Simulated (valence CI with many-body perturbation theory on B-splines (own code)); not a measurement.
Cn²⁹⁺: one-electron terms

Calculated by valence CI with perturbative core correlation (CI+MBPT): five valence electrons over a frozen Dirac-Fock core [Xe] 4f14 5d10, radial functions for each j: 7 s, 7 p, 7 d, 7 f, 4 g, 2 h, with the one-electron correlation potential Σ1 (screened to all orders), the two-electron term Σ2, the three-electron term Σ3, Breit, model QED; selected single and double excitations, second order for the rest, scaled by the run's own slope (own B-spline code, finite nucleus).

No measured spectrum was set against this ion. As an estimate, large intervals hold to a few tenths of a per cent, small ones and those within an open d or f shell to about a per cent. Among the levels kept, up to 890 cm⁻¹ of a level comes from second order outside the variational space, and about a tenth of that is noise between levels of different J, which matters for small intervals. The start configuration was taken from a lighter ion of the sequence.

These are the spectroscopic orbitals of the CI (the correlating ones are not listed), shaped by the core and the other valence electrons. h is the expectation value of the core's Dirac-Fock operator, without the valence repulsion; Σ1 is computed up to l = 3 at one energy for each symmetry, that of its lowest orbital but kept below the first core excitation, so for empty shells it is not the orbital's own correlation shift; Breit and QED include the response of the core.

```csv
Orbital,h (hartree),Σ1 (cm⁻¹),Breit (cm⁻¹),QED (cm⁻¹),⟨r⟩ (bohr)
6s1/2,-33.922,-27454,7156,5559,0.7967
7s1/2,-21.668,-9096,3616,2782,1.247
8s1/2,-15.106,-4363,1985,1553,1.804
6p1/2,-31.998,-28843,10956,1106,0.8193
7p1/2,-20.643,-9378,5472,552,1.289
8p1/2,-14.501,-4579,3032,318,1.856
6p3/2,-28.58,-22213,3943,1091,0.9254
7p3/2,-18.89,-8138,2116,586,1.413
8p3/2,-13.465,-4124,1522,348,2.003
6d3/2,-25.691,-17252,3101,-241,0.9817
7d3/2,-17.291,-7150,1721,-128,1.498
8d3/2,-12.488,-3854,1057,-76.5,2.115
6d5/2,-25.12,-15601,1898,-48.1,1.007
7d5/2,-16.982,-6656,1072,-22.9,1.528
8d5/2,-12.3,-3632,688,-12.9,2.149
5f5/2,-34.83,-25163,1382,-898,0.5986
6f5/2,-21.605,-12099,788,-325,1.086
5f7/2,-34.489,-23780,-247,-642,0.6074
6f7/2,-21.445,-11934,135,-224,1.095
5g7/2,-26.599,,-1235,-410,0.6581
5g9/2,-26.553,,-1848,-348,0.6614
```

Among the shells of the start configuration 5f3 6s2, Σ1 is largest in size for 6s1/2, where it is 0.37 % of h.

Lowest root of each symmetry, sizes in configuration state functions:

```csv
J,Parity,Roots,Reference,Variational,Second order,Change by selected CI (cm⁻¹),Change by second order (cm⁻¹)
1/2,even,7,44,31989,851516,-11718,-46
3/2,even,12,82,31137,1607717,-13657,-165
5/2,even,16,106,28894,2203399,-13907,-355
7/2,even,18,113,27889,2570219,-11039,-405
9/2,even,17,107,28031,2586247,-12411,-434
11/2,even,14,87,27926,2600027,-10684,-340
13/2,even,11,64,28550,2332702,-10913,-319
15/2,even,10,43,29905,2123894,-11282,-268
17/2,even,7,25,30860,1670321,-12026,-173
19/2,even,3,10,30481,1150625,-11775,-50
21/2,even,2,3,24395,788818,-12287,-30
1/2,odd,7,49,31999,964443,-11158,-33
3/2,odd,12,94,29369,1692215,-11057,-130
5/2,odd,16,121,27912,2301399,-11748,-151
7/2,odd,16,132,26345,2806209,-10341,-291
9/2,odd,16,128,27616,3027177,-13842,-473
11/2,odd,15,111,26635,2501626,-10776,-352
13/2,odd,12,84,26234,2440077,-10596,-373
15/2,odd,9,62,26551,1845949,-10362,-227
17/2,odd,6,37,24531,901449,-9524,-90
19/2,odd,4,20,24159,836231,-9604,-38
21/2,odd,3,9,21124,584226,-9445,-16
23/2,odd,1,3,10195,396118,-9326,-17
```

The calculation behind this took 22 min of wall time on one thread of Intel Xeon at 2.3 GHz. The host was shared with other jobs, which can slow a run.
